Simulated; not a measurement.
Reactions of C₂H₄FNSi (`N=C=C(F)[SiH3]`).

Program: an electronic-structure code. Geometries: PBE0-D4/def2-TZVP. ΔE: electronic, gas phase. CBS: MP2 limit from def2 TZ/QZ plus the TZ coupled-cluster correction, frozen cores. This one scheme is used for every species, atoms too. DFT in def2-TZVPP. Open shells (•) are unrestricted, without spin–orbit coupling. Spin–orbit coupling would lower the free atoms: a little for C, F, Si. Bonds to Ge, Se are less sure, by a few kJ/mol each and by 10 to 20 or more in all where they break to atoms, as the def2 sets lack core-valence functions. Scalar relativity is left out up to krypton. Each species was taken in one conformer, which may not be the lowest.

```tsv
reaction	ωB97X-V (kJ/mol)	B2PLYP (kJ/mol)	CCSD/CBS(def2) (kJ/mol)	r2SCAN-D4 (kJ/mol)	CCSD(T)/CBS(def2) (kJ/mol)
`N=C=C(F)[SiH3]` + `C#C[SiH2]O` → `O[SiH2]C#C[SiH3]` + `N=C=CF`	-22	-25	-24	-23	-23
`N=C=C(F)[SiH3]` + H₂ → `N=C=C[SiH3]` + H–F	-148	-156	-166	-148	-162
`N=C=C(F)[SiH3]` → `N=C1[SiH2]C1F`	63	73	66	63	63
`N=C=C(F)[SiH3]` + H₂Se → `N=C=C(F)[SeH]` + SiH₄	47	46	52	46	50
`N=C=C(F)[SiH3]` + H₂O → `N=C=C(O)F` + SiH₄	73	79	88	77	89
`N=C=C(F)[SiH3]` → `C[SiH](F)C#N`	-400	-411	-429	-386	-423
`N=C=C(F)[SiH3]` + `[OH][Ge][Cl]` → `[SiH3][O][Ge][Cl]` + `N=C=CF`	-81	-83	-87	-76	-84
`N=C=C(F)[SiH3]` + `C=C[SiH2]O` → `C=C[SiH2]O[SiH3]` + `N=C=CF`	-92	-93	-97	-87	-93
`N=C=C(F)[SiH3]` → 2 C• + F• + 4 H• + N• + Si•	3360	3316	3260	3358	3330
`N=C=C(F)[SiH3]` → `FC1=C[SiH2]N1`	-140	-124	-140	-133	-139
```

Largest T1 diagnostic: 0.015, for `N=C1[SiH2]C1F`.

Wall-clock times of runs on species here (2 to 13 atoms): PBE0-D4/def2-TZVPP single point (19 runs), 0.05 to 5.5 s each; wB97X-V/def2-TZVPP single point (19 runs), 0.15 to 16 s each; PBE0-D4/def2-TZVP relaxation (19 runs), 0.15 s to 2.6 min each; PBE0-D4/def2-TZVP vibrational analysis (18 runs), 0.15 s to 4 min each. They ran on 2 to 4 threads of various AMD EPYC, Arm Neoverse and Intel Xeon processors (where recorded). Some hosts were shared with other jobs. The program was a development build.
